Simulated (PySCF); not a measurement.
Geometry (Å), X unknown:
```csv
atom,x,y,z
X1,0.03,0.00,-1.44
N2,0.04,0.00,0.63
C3,0.02,0.00,1.79
C4,0.00,-0.01,3.24
H5,-0.56,0.86,3.61
H6,1.02,0.03,3.63
H7,-0.48,-0.93,3.60
C8,0.01,-0.01,-3.46
H9,-1.02,-0.02,-3.85
H10,0.53,-0.89,-3.85
H11,0.51,0.89,-3.86
```

Total charge 0, multiplicity 1, PBE0-D3(BJ)/def2-SVP geometry.

GIAO shieldings of the other atoms, PBE0, x2c-TZVPall-2c with free s on X and pcSseg-1 elsewhere, two-component X2C with screened spin–orbit coupling, gas phase (PySCF).

```
     atoms  spin-free (ppm)  with spin–orbit (ppm)
        N2             26.9                   -3.6
        C3             74.2                   70.3
        C4            182.9                  182.5
        C8            195.6                  203.0
  H5/H6/H7            29.20                  29.52
H9/H10/H11            31.35                  30.71
```

The difference holds spin–orbit coupling.

Question: What is X, and roughly what is its own shielding with spin–orbit coupling?

Answer: X is gold (Au); σ = 11321 ppm at X1. The compound is `CC#[N]->[Au][CH3]`, C3H6AuN.

Run times: of two timed runs behind this (inputs of 11 atoms), the shorter took 59 s of wall time and the longer 4.2 min, on one thread of Arm Neoverse V2. The hosts were shared with other jobs.
